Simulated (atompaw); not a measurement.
**Scattering properties, PAW (atompaw) potential for Ar (Z = 18)**

atompaw 4.2.0.5 input, output lines left out:

```
Ar 18
GGA-PBE scalarrelativistic loggrid 1500 logderivrange -4 5 226
3 3 0 0 0 0
0 0 0
c
c
v
c
v
2
1.35 1.25 1.25 0.75
y
-1.05
n
y
0.45
n
y
0.15
n
custom polynom2 7 10 vanderbiltortho sinc
3 1 troulliermartins
1.35
1.35
1.10
1.35
1.35
```

The phase is arctan(r·u′/u) with u = r·R(r), unwrapped; energies in Ry, scanned from -4 to 5 Ry. A pole is an energy at which the radial function vanishes at the test radius. The pseudo phase is shifted by a multiple of π to meet the all-electron one at the reference energy, and phase errors are pseudo minus all-electron; the curves can meet again beyond the range given. Levels narrower than the energy grid can be missing from the lists of poles.

```
channel  radius (bohr)  reference energy (Ry)  poles, all-electron  poles, pseudo  unbroken range about the reference energy with phases within 0.05 rad  phase error 1 Ry above the reference energy (rad)
      s           1.35                  -1.79                 4.40           4.37                                                        the whole range                                             +0.000
      p           1.35                  -0.75                 none           none                                                        the whole range                                             -0.000
      d           1.35                   0.15                 none           2.16                                                              below 1.2                                             +0.039
```

Phases in the p channel:

```json
{"E (Ry)": "-4.00", "all-electron": "1.041", "pseudo": "1.041"}
{"E (Ry)": "-3.52", "all-electron": "0.981", "pseudo": "0.981"}
{"E (Ry)": "-3.04", "all-electron": "0.902", "pseudo": "0.902"}
{"E (Ry)": "-2.56", "all-electron": "0.794", "pseudo": "0.794"}
{"E (Ry)": "-2.08", "all-electron": "0.644", "pseudo": "0.644"}
{"E (Ry)": "-1.60", "all-electron": "0.429", "pseudo": "0.429"}
{"E (Ry)": "-1.12", "all-electron": "0.136", "pseudo": "0.136"}
{"E (Ry)": "-0.64", "all-electron": "-0.218", "pseudo": "-0.218"}
{"E (Ry)": "-0.16", "all-electron": "-0.557", "pseudo": "-0.557"}
{"E (Ry)": "0.32", "all-electron": "-0.825", "pseudo": "-0.825"}
{"E (Ry)": "0.80", "all-electron": "-1.016", "pseudo": "-1.016"}
{"E (Ry)": "1.28", "all-electron": "-1.151", "pseudo": "-1.151"}
{"E (Ry)": "1.76", "all-electron": "-1.249", "pseudo": "-1.249"}
{"E (Ry)": "2.24", "all-electron": "-1.322", "pseudo": "-1.322"}
{"E (Ry)": "2.72", "all-electron": "-1.379", "pseudo": "-1.379"}
{"E (Ry)": "3.20", "all-electron": "-1.425", "pseudo": "-1.425"}
{"E (Ry)": "3.68", "all-electron": "-1.462", "pseudo": "-1.462"}
{"E (Ry)": "4.16", "all-electron": "-1.494", "pseudo": "-1.494"}
{"E (Ry)": "4.64", "all-electron": "-1.521", "pseudo": "-1.522"}
```

The atompaw run behind this took 1.2 s of wall time on one thread (processor not recorded).
